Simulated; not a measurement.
Values are calculated unless marked as measured or tabulated.
Q: Coherent X-ray form factor from a spherical all-electron density. Level of theory: non-relativistic Kohn-Sham, LDA (Slater exchange, Perdew-Wang correlation), spin-unpolarised, spherical densities, point nucleus (a radial shooting solver on a logarithmic mesh with Libxc functionals).

sin(theta)/lambda (1/angstrom)  f0 (electrons)
0.05                                    93.408
0.1                                     91.688
0.15                                    89.004
0.2                                     85.587
0.25                                    81.703
0.3                                     77.606
0.4                                     69.553
0.5                                     62.410
0.6                                     56.375
0.8                                     46.907
1                                       39.847
1.25                                    33.368
1.5                                     28.384
2                                       20.491

The species is in the configuration that NIST lists as its ground one. Which atom or ion scatters so?

A: The rutherfordium ion Rf10+, [Rn] 5f8. Extrapolating in s^2 from the first two rows gives f0(0) = 94.0, near the electron count 94; among species with that count, the fall with angle is slower the higher Z, and the table is that of Z = 104; from so few rows the species is fixed only to a neighbour or two.

The calculation behind this took 0.19 s (wall time) on one thread (processor not recorded).
